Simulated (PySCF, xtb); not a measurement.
1-butanol (C4H10O), SMILES CCCCO.

GFN2-xTB in xtb at its own geometry gives an orbital gap of 12.11 eV and a dipole moment of 1.69 D.

The structure is a stationary point at B3LYP-D3(BJ)/def2-SVP. One conformer was computed; it need not be the lowest.

What does B3LYP/def2-TZVP (PySCF) give? (An estimate is asked for; the answer gives what the named calculation found.)

gap 8.28 eV (levels -7.54 and 0.74 eV), dipole 1.53 D.
